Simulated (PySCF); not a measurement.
Which level of theory gave which numbers?

Species: C2H9FGeSi.
SMILES with atom numbers: `[CH3:1][C@H:2]([F:3])[GeH2:4][SiH3:5]` (hydrogens: H6, H7, H8 on C1; H9 on C2; H10, H11 on Ge4; H12, H13, H14 on Si5)

The closed-shell ground state was solved 6 times with PySCF (density fitting, gas phase), always with PBE0, in these basis sets: 6-31G, STO-3G, aug-cc-pVDZ, cc-pVDZ, cc-pVTZ and pcSseg-0. One conformer (not necessarily the lowest) at the PBE0-D3(BJ)/def2-SVP geometry, without solvent, vibrations or thermal averaging. Relativistic effects, spin–orbit coupling among them, are left out although an element past zinc is present.

```csv
row,total energy (Eh),HOMO (eV),LUMO (eV),dipole (D)
P,-2544.2125,-8.10,0.39,1.81
Q,-2546.9256,-7.82,0.56,1.89
R,-2547.3418,-7.76,0.49,1.53
S,-2547.4862,-7.84,0.22,1.57
T,-2517.7786,-4.17,6.17,0.91
U,-2547.3599,-7.87,-0.21,1.63
```

**Question.** Which basis belongs to which row?

**Answer.** P = pcSseg-0, Q = 6-31G, R = cc-pVDZ, S = cc-pVTZ, T = STO-3G, U = aug-cc-pVDZ. From the lowest total energy up: cc-pVTZ (293 functions) 0 eV; aug-cc-pVDZ (213 functions) +3.44 eV; cc-pVDZ (132 functions) +3.93 eV; 6-31G (85 functions) +15.26 eV; pcSseg-0 (83 functions) +89.08 eV; STO-3G (51 functions) +808.39 eV.

Conformer computed: `[CH3:1][C@H:2]([F:3])[GeH2:4][SiH3:5]`: C1–C2–Ge4–Si5 71°.

Wall-clock times with 14 atoms in the input: PBE0/STO-3G NMR shielding, 4.9 s; PBE0/pcSseg-0 NMR shielding, 7.9 s; PBE0/6-31G NMR shielding, 9.1 s; PBE0/cc-pVDZ NMR shielding, 16 s; PBE0/aug-cc-pVDZ NMR shielding, 33 s; PBE0/cc-pVTZ NMR shielding, 52 s. They ran on one thread of Arm Neoverse V2. The times give a sense of scale, and aren't a controlled comparison. The hosts were shared, so the times are rough.
